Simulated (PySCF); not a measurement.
Screening by computed properties: pick the candidate that meets the target.

All species are isolated and taken at one optimised geometry, non-relativistic unless stated; the electronic structure was computed with PySCF and density fitting.

Dipoles, sizes and rotational constants follow the conformer. The torsions of the flexible species, by atom-mapped SMILES:
- `[CH3:1][C:2]#[C:3][CH2:4][NH:5][Si@H:6]([NH2:7])[NH:8][CH3:9]`: C3–C4–N5–Si6 74°, C4–N5–Si6–N7 -60°, N5–Si6–N8–C9 -58°, H–N7–Si6–N5 -82°, H–N7–Si6–N5 50°
- `[CH3:1][CH2:2][C@@H:3]([C:4]#[N:5])[Si@@H:6]([NH2:7])[NH:8][CH3:9]`: C1–C2–C3–C4 62°, C2–C3–Si6–N7 -67°, C3–Si6–N8–C9 173°, H–N7–Si6–C3 -45°, H–N7–Si6–C3 175°
- `[CH3:1][NH:2][C@@:3]([CH3:4])([CH2:5][SiH3:6])[SiH2:7][CH3:8]`: C1–N2–C3–C4 -48°, N2–C3–C5–Si6 -173°, N2–C3–Si7–C8 58°

The conformers of `F/C=C(/CF)[SiH]1SCCS1` aren't listed.

Task: Wanted: HOMO energy above -6.4 eV (PBE0/pcSseg-1) and HOMO–LUMO gap below 7.3 eV (PBE0/pcSseg-1), at GFN2-xTB geometries. Which candidate meets both?
A. `N#C[C@@H]([Si@H](NC)N)CC`
B. `CN[C@@](C)(C[SiH3])[SiH2]C`
C. `F/C=C(/CF)[SiH]1SCCS1`
D. `CC#CCN[Si@H](N)NC`

Result: B. Computed values:
```csv
species,HOMO energy,HOMO–LUMO gap
F/C=C(/CF)[SiH]1SCCS1,-7.19 eV,6.37 eV
N#C[C@@H]([Si@H](NC)N)CC,-7.05 eV,7.66 eV
CC#CCN[Si@H](N)NC,-6.59 eV,7.78 eV
CN[C@@](C)(C[SiH3])[SiH2]C,-6.24 eV,7.02 eV
```

Timing: 4 timed runs behind this (PBE0/pcSseg-1 NMR shielding; inputs of 18 to 25 atoms) took 51 s to 2 min of wall time each, on one thread of various Arm Neoverse processors. The hosts were shared with other jobs.
